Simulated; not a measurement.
A nudged elastic band was laid between two geometries of CH₆FNSi (10 atoms, charge 0, multiplicity 1).

These are results of RKS PBE-D4/cc-pVDZ, not measurements.

```json
{
  "movable images": "7",
  "climbing image": "yes",
  "spring": "5.0 eV/Å²",
  "optimiser": "quadratic models (default)",
  "start path": "through a guess of the saddle point",
  "force threshold": "0.05 eV/Å",
  "iteration limit": "60",
  "end points": "relaxed"
}
```

First end point:

```xyz
10
Properties=species:S:1:pos:R:3
Si 0.148 0.032 -0.106
F 0.443 -0.074 1.541
H 1.499 0.181 -0.753
N -0.789 1.431 -0.559
H -1.757 1.467 -0.220
H -0.352 2.346 -0.400
C -0.777 -1.525 -0.596
H -1.771 -1.563 -0.103
H -0.931 -1.557 -1.693
H -0.212 -2.428 -0.291
```

Last end point:

```xyz
10
Properties=species:S:1:pos:R:3
Si 0.267 0.116 -0.750
F 1.351 -0.233 1.699
H 1.683 0.050 0.836
N -0.927 1.379 -0.719
H -1.945 1.255 -0.675
H -0.665 2.369 -0.696
C -0.887 -1.420 -0.732
H -1.386 -1.493 0.259
H -1.676 -1.356 -1.512
H -0.315 -2.356 -0.890
```

Task: Which bonds break or form, and what moves?

Result: Bonds broken: Si1–F2, Si1–H3. Bonds formed: F2–H3. CH6FNSi becomes CH5NSi + FH.

Task: Give the energies along the band, and the barrier.

Result: The forces met the threshold. The highest image is number 5 of 0 to 8, 66.8 kcal/mol above the first end and 6.5 kcal/mol above the last; the last end lies 60.3 kcal/mol above the first. Neighbouring images differ by up to 1.4 eV, so the band resolves the path poorly. A vibrational analysis at the climbing image gives one clearly imaginary mode, 891i cm⁻¹: a first-order saddle point. The orbitals stay closed-shell, which can raise the energy where a bond breaks towards radicals; this wasn't checked here.

```
image  path coordinate (Å)  energy (kcal/mol)  Si1–F2 (Å)  Si1–H3 (Å)  F2–H3 (Å)
    0                 0.00                0.0        1.68        1.50       2.54
    1                 0.40                0.2        1.68        1.51       2.52
    2                 0.80                2.8        1.68        1.50       2.38
    3                 1.20               17.0        1.70        1.49       2.02
    4                 1.61               48.7        1.85        1.51       1.60
    5                 2.01               66.8        2.10        1.64       1.21
    6                 2.46               61.0        2.47        2.00       0.98
    7                 2.91               60.3        2.71        2.13       0.97
    8                 3.37               60.3        2.70        2.13       0.97
```

Task: What is the geometry of the highest image?

Result: 
```xyz
10
Properties=species:S:1:pos:R:3
Si 0.248 0.085 -0.574
F 1.006 -0.221 1.355
H 1.607 0.097 0.352
N -0.862 1.414 -0.579
H -1.871 1.329 -0.422
H -0.542 2.383 -0.527
C -0.852 -1.458 -0.684
H -1.606 -1.443 0.132
H -1.383 -1.499 -1.657
H -0.244 -2.377 -0.576
```

Time of the run: 54 s on 2 threads of AMD EPYC 9R45 96-Core Processor (Zen 5), on a shared host, peak memory 0.15 GiB.
